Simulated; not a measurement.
**Two structures, one formula**

The two ends of one reaction step of C2H9BS, singlet (PBE0-D4/def2-TZVP).

A:

| atom | x (Å) | y (Å) | z (Å) |
| --- | --- | --- | --- |
| B1 | -0.2189 | 0.5310 | -0.0098 |
| H2 | 0.0753 | -2.7782 | 1.2295 |
| C3 | -0.1315 | -0.0923 | -1.4441 |
| C4 | 1.0681 | 0.9849 | 0.7620 |
| H5 | -0.4094 | -2.2251 | 1.3606 |
| S6 | -1.7854 | 0.7774 | 0.8351 |
| H7 | 0.0908 | 0.7130 | -2.1562 |
| H8 | 0.7053 | -0.7939 | -1.5192 |
| H9 | -1.0381 | -0.5923 | -1.7891 |
| H10 | 0.8852 | 1.5461 | 1.6799 |
| H11 | 1.6491 | 0.0929 | 1.0272 |
| H12 | 1.7193 | 1.5805 | 0.1136 |
| H13 | -2.6096 | 0.2559 | -0.0895 |

B:

B1  (0.130, -0.380, 0.086)
H2  (0.003, -1.484, 0.571)
C3  (0.085, -0.318, -1.511)
C4  (1.171, 0.583, 0.825)
H5  (-1.808, 0.142, 1.922)
S6  (-1.736, 0.478, 0.623)
H7  (0.033, 0.701, -1.911)
H8  (1.022, -0.748, -1.886)
H9  (-0.721, -0.902, -1.968)
H10  (1.084, 0.596, 1.917)
H11  (2.179, 0.211, 0.606)
H12  (1.141, 1.619, 0.471)
H13  (-2.583, -0.499, 0.256)
(Å)

Computed with an electronic-structure code (basis: def2-TZVPP); correlated methods freeze the cores. B3LYP uses VWN-RPA correlation.

(1) Which structure is lower at CCSD(T), and by how much? (Judge from chemistry; the value comes from the calculation.)

No T1 diagnostic of these runs exceeds 0.012.

Answers

(1) The calculation gives: A, by 59.8 kJ/mol (electronic energy, against the other). By their contacts, A is a complex of C₂H₇BS ([CH3][B]([CH3])[SH]) + H₂ and B is C₂H₉BS ([CH3][BH]([CH3])[SH2]).

All methods give the same order:

```json
{"method": "SPW92", "E(B) − E(A) (kJ/mol)": "34.2"}
{"method": "PBE-D4", "E(B) − E(A) (kJ/mol)": "55.8"}
{"method": "BLYP-D4", "E(B) − E(A) (kJ/mol)": "66.2"}
{"method": "r2SCAN-D4", "E(B) − E(A) (kJ/mol)": "61.3"}
{"method": "B97M-V", "E(B) − E(A) (kJ/mol)": "71.0"}
{"method": "PBE0-D4", "E(B) − E(A) (kJ/mol)": "54.4"}
{"method": "B3LYP-D4", "E(B) − E(A) (kJ/mol)": "64.0"}
{"method": "r2SCAN0-D4", "E(B) − E(A) (kJ/mol)": "58.6"}
{"method": "BHLYP-D4", "E(B) − E(A) (kJ/mol)": "63.2"}
{"method": "CAM-B3LYP-D4", "E(B) − E(A) (kJ/mol)": "60.5"}
{"method": "wB97X-V", "E(B) − E(A) (kJ/mol)": "59.3"}
{"method": "wB97M-V", "E(B) − E(A) (kJ/mol)": "59.7"}
{"method": "B2PLYP", "E(B) − E(A) (kJ/mol)": "65.0"}
{"method": "PBE-QIDH", "E(B) − E(A) (kJ/mol)": "55.6"}
{"method": "RPA on PBE", "E(B) − E(A) (kJ/mol)": "58.6"}
{"method": "HF", "E(B) − E(A) (kJ/mol)": "80.4"}
{"method": "MP2", "E(B) − E(A) (kJ/mol)": "61.1"}
{"method": "CCSD", "E(B) − E(A) (kJ/mol)": "60.4"}
{"method": "CCSD(T)", "E(B) − E(A) (kJ/mol)": "59.8"}
```

Labels in which every atom is bracketed show which atoms are joined, not bond orders.

For scale, one of the runs: CCSD(T)/def2-TZVPP, 261 basis functions, launched by `dft run in.yaml --threads 4 --pin off --events-out ev --progress --plain --max-ram 9574MiB`. The run took 93 s on 4 CPU threads of an Arm Neoverse V2 (shared host), with 6.2 GiB of host memory at its peak.
